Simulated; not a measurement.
Basis sets compared for the cluster Sb₅⁺. Charge 1, multiplicity 1. Geometry PBE0-D4/def2-SVP. The program on 4 threads of AMD EPYC 7R43 on a shared host; times are rough, and most runs start from earlier orbitals.

Cartesian coordinates in Å:
```
Sb 0.916 -1.639 1.626
Sb -2.341 -0.424 -0.737
Sb 2.042 0.652 1.263
Sb 0.606 -0.464 -1.083
Sb -1.223 1.875 -1.069
```

In the def2 sets Sb takes a core potential; there is no spin–orbit coupling. The restricted singlet is unstable towards broken spin symmetry in Hartree–Fock (as tested in another run); at PBE-D4/def2-SVP, PBE-D4/def2-TZVP, PBE0-D4/def2-SVP, PBE0-D4/def2-TZVP this wasn't settled. Another isomer (singlet) lies 1.86 eV lower at PBE0-D4/def2-TZVP; other spin states weren't run for this one.

```json
{"level": "PBE-D4/def2-SVP", "functions": "130", "energy (Eh)": "-1201.1463", "HOMO (eV)": "-9.52", "LUMO (eV)": "-8.09", "wall time": "2.4 s"}
{"level": "PBE0-D4/def2-SVP", "functions": "130", "energy (Eh)": "-1201.1762", "HOMO (eV)": "-10.29", "LUMO (eV)": "-7.57", "wall time": "6 s"}
```

Question: Estimate the rows for PBE-D4/def2-TZVP (with forces), PBE0-D4/def2-TZVP.

Answer: 
| level | functions | energy (Eh) | HOMO (eV) | LUMO (eV) | wall time |
| --- | --- | --- | --- | --- | --- |
| PBE-D4/def2-TZVP (with forces) | 250 | -1201.1853 | -9.46 | -8.06 | 8.5 s |
| PBE0-D4/def2-TZVP | 250 | -1201.2136 | -10.21 | -7.52 | 16 s |
